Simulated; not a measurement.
```yaml
crystal:
  periodic: [false, false, false]
  atoms:
    - {symbol: C, position_ang: [-0.608482, -0.422487, 0.979662]}
    - {symbol: O, position_ang: [-0.283754, -0.405734, -0.452050]}
    - {symbol: Si, position_ang: [0.957484, 0.216089, -1.224235]}
    - {symbol: F, position_ang: [0.526270, 0.396654, -2.723574]}
    - {symbol: F, position_ang: [1.117942, 1.696640, -0.640156]}
    - {symbol: H, position_ang: [-0.369269, 0.545785, 1.375451]}
    - {symbol: H, position_ang: [-1.541470, -0.821704, 1.223640]}
    - {symbol: H, position_ang: [0.206993, -1.360134, 1.484642]}
basis:
  gaussian: {orbitals: "6-31G*", final_grid: {core_spheres: 1, valence_spheres: 1, degree: 3}}
magnetization: {spin_polarized: true, initial_magnetization: 1}
hamiltonian: {xc: {name: wB97M-V}}
scf: {lower_state_search: light}
output: {forces: true}
```

```sh
$ dft run in.yaml --threads 4 --pin off --events-out ev --progress --plain --max-ram 10444MiB
```

It prints (some lines left out):

```
Functional definition: wB97M-V
782 factors; integrals over basis functions are off by at most 8.5e-4 eV
198 factors; integrals over basis functions are off by at most 5.2e-6 eV
mean field evaluation 1: about -16437.8529 eV, gradient 3.5e1 eV
mean field evaluation 2: about -16437.6970 eV, gradient 3.8e1 eV
mean field evaluation 4: about -16442.1774 eV, gradient 1.6e0 eV
mean field evaluation 8: about -16414.0517 eV, gradient 7.4e0 eV
mean field evaluation 16: about -16414.3350 eV, gradient 1.1e-2 eV
mean field -16414.33502773 eV, -603.2156862332 hartree, gradient 6.8e-5 eV, S^2 0.752021; 0 other end points of the search recorded, 0 dependent functions left out
reference -16414.33517901 eV, -603.2156917927 hartree; 25, 24 occupied and 60, 61 virtual orbitals, 782 factors
Total energy: -16414.33517901 eV, -603.2156917927 hartree
Atom 0 at    -0.608482    -0.422487     0.979662 Å, force     3.124765    -5.080800    -2.166469 eV/Å
Atom 1 at    -0.283754    -0.405734    -0.452050 Å, force     2.853090     2.523036    -1.786205 eV/Å
Atom 2 at     0.957484     0.216089    -1.224235 Å, force    -4.425592     4.677357    -2.220740 eV/Å
Atom 3 at     0.526270     0.396654    -2.723574 Å, force     0.017435    -2.512308    11.194359 eV/Å
Atom 4 at     1.117942     1.696640    -0.640156 Å, force     0.202476    -5.352073    -1.627614 eV/Å
Atom 5 at    -0.369269     0.545785     1.375451 Å, force    -0.088331     0.133811    -0.192345 eV/Å
Atom 6 at    -1.541470    -0.821704     1.223640 Å, force     1.035566     0.540323    -0.538614 eV/Å
Atom 7 at     0.206993    -1.360134     1.484642 Å, force    -2.719409     5.070655    -2.662372 eV/Å
Dipole moment:    -0.201699    -0.261086     0.563220 e Å
```

In this input the integration grid is far too coarse. The run converged. The result belongs to that input, not to the molecule as meant.
